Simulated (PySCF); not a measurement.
One molecule, a ladder of functionals, a line

Molecule: `[PH3+][B@H-](Br)CCl`, CH6BBrClP.

Molfile (atoms numbered from 1):
```
CH6BBrClP
     RDKit          3D

 11 10  0  0  0  0  0  0  0  0999 V2000
    1.3999    0.1412    0.3391 P   0  0  0  0  0  0  0  0  0  0  0  0
   -0.2892    0.4482   -0.6312 B   0  0  2  0  0  0  0  0  0  0  0  0
   -0.6831    2.3882   -0.2142 Br  0  0  0  0  0  0  0  0  0  0  0  0
   -1.4087   -0.5286   -0.0309 C   0  0  0  0  0  0  0  0  0  0  0  0
   -0.7822   -2.2264    0.0284 Cl  0  0  0  0  0  0  0  0  0  0  0  0
    2.3853    1.1114    0.0527 H   0  0  0  0  0  0  0  0  0  0  0  0
    2.1092   -1.0674    0.1490 H   0  0  0  0  0  0  0  0  0  0  0  0
    1.3237    0.2210    1.7492 H   0  0  0  0  0  0  0  0  0  0  0  0
    0.0045    0.2835   -1.7983 H   0  0  0  0  0  0  0  0  0  0  0  0
   -2.3092   -0.5408   -0.6607 H   0  0  0  0  0  0  0  0  0  0  0  0
   -1.7138   -0.2745    0.9942 H   0  0  0  0  0  0  0  0  0  0  0  0
  1  2  1  0
  2  3  1  0
  2  4  1  0
  4  5  1  0
  1  6  1  0
  1  7  1  0
  1  8  1  0
  2  9  1  6
  4 10  1  0
  4 11  1  0
M  CHG  2   1   1   2  -1
M  END
```

GIAO shieldings (ppm, equivalent atoms averaged) in PySCF 2.14.0 with density-fitted response routines on the PBE0-D3(BJ)/def2-SVP geometry, basis pcSseg-1, gas phase, non-relativistic:

| functional | exact exchange (%) | σ(B2) | σ(Br3) | σ(Cl5) |
| --- | --- | --- | --- | --- |
| BLYP | 0 | 108.6 | 2587.5 | 829.3 |
| BP86 | 0 | 113.1 | 2612.0 | 840.7 |
| PBE | 0 | 113.7 | 2607.7 | 839.3 |
| B3LYP | 20 | 113.2 | 2664.5 | 862.4 |
| PBE0 | 25 | 118.9 | 2698.9 | 878.7 |
| BHandHLYP | 50 | 119.1 | 2752.9 | 904.2 |
| HF | 100 | 128.6 | 2866.3 | 962.6 |

**Question.** Fit each shielding as a line in the percentage of exact exchange.

**Answer.** σ(B2) = 111.8 + 0.17 x (rms 2.0 ppm); σ(Br3) = 2609.9 + 2.67 x (rms 13.1 ppm); σ(Cl5) = 838.5 + 1.27 x (rms 5.0 ppm). The functionals also differ in their semilocal parts, which the line can't hold; Hartree–Fock has no correlation at all.

**Question.** What does the line predict for mPW1PW91 (25 %), and what does the run give?

**Answer.** σ(B2): 116.0 predicted, 118.4 computed; σ(Br3): 2676.7 predicted, 2699.1 computed; σ(Cl5): 870.2 predicted, 877.5 computed ppm.

Time and hardware: 8 timed runs behind this (inputs of 11 atoms) took 14 to 22 s of wall time each (median 17 s), on one thread of Arm Neoverse V2. Among them: HF/pcSseg-1 NMR shielding, 14 s; B3LYP/pcSseg-1 NMR shielding, 15 s; mPW1PW91/pcSseg-1 NMR shielding, 16 s; PBE0/pcSseg-1 NMR shielding, 18 s; PBE/pcSseg-1 NMR shielding, 20 s; BP86/pcSseg-1 NMR shielding, 22 s. This isn't a like-for-like benchmark. The hosts were shared with other jobs.
